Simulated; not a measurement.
These are the eigenvalues of the occupied orbitals of an atom or ion with whole-number occupations (hartree). Method: scalar-relativistic Kohn-Sham, exchange-only LDA, spin-polarised, spherical densities, point nucleus; computed with a radial shooting solver on a logarithmic mesh with Libxc functionals.

orbital  eigenvalue
1s        -4656.387
2s        -914.6285
2p        -757.8966
3s        -262.7376
3p        -219.5498
3d        -184.2407
4s        -96.26389
4p        -81.97036
4d        -68.40084
4f        -54.40243

Which element is it, and in what charge state? The configuration may be excited. Open shells, if any, are filled with parallel spins first.

Answer. Z = 95, americium, charge +35: Am35+ in [Kr] 4d10 4f14. The list shows which subshells hold electrons but not how many an open one holds; the 1s level, -4656.4 hartree, gives Z - s = 96.5 by -(Z - s)^2/2, which with screening and relativity narrows Z to a few neighbours, and the depths of the outer levels then fix element, charge and occupations together.

Cost: the run behind this needed 0.23 s on one thread (processor not recorded).
